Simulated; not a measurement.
The numbers below are computed, except where a source is named.
Coulomb parameter of the 4d shell of neutral rhodium in the model configuration [Kr] 4d8 5s1, as a second difference U = [E(n + 0.25) + E(n - 0.25) - 2 E(n)] / (0.25)^2 with all orbitals relaxed. "Bare": the charge of the atom changes with n. "Screened": the 5s shell takes up the change at fixed total charge, which measures U(4d,4d) + U(5s,5s) - 2 U(4d,5s). Level of theory: Dirac Kohn-Sham, PBEsol, spin-unpolarised, spherical densities, point nucleus; open shells are shared between the two j in proportion to 2j + 1 (a radial shooting solver on a logarithmic mesh with Libxc functionals). Estimate both.

Answer. U(bare) = 9.527 eV, U(screened by 5s) = 1.542 eV. The step up makes a negative ion, whose loosely bound charge lowers the bare value.

Timing: 5 timed runs behind this took 0.19 to 0.23 s of wall time each (median 0.21 s), on one thread (processor not recorded).
